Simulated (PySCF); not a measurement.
In(F)2(Cl)(NH3) (ClF2H3InN), SMILES N.[F][In]([F])[Cl] (of its parts, which are bonded in the computed structure), neutral, multiplicity 1.

The structure is a stationary point at B3LYP-D3(BJ)/def2-SVP. The structure was generated by enumeration; whether it is a known compound was not checked. The def2 effective core potentials stand for the cores of In; spin–orbit coupling is left out.

Method: B3LYP/def2-TZVP (PySCF).

| Property | Result |
|---|---|
| total energy | -906.94484 hartree |
| point group | Cs |
| highest occupied level | -8.62 eV |
| lowest empty level | -2.27 eV |
| orbital gap | 6.35 eV |
| dipole moment | 5.99 D |
| quadrupole, principal values (traceless, Buckingham form, about the centre of nuclear charge) | -12.58, -11.04, 23.62 D·Å |
| mean static polarisability | 53.4 bohr³ (7.92 Å³) |
| polarisability, principal values | 47.8, 48.4, 64.1 bohr³ |
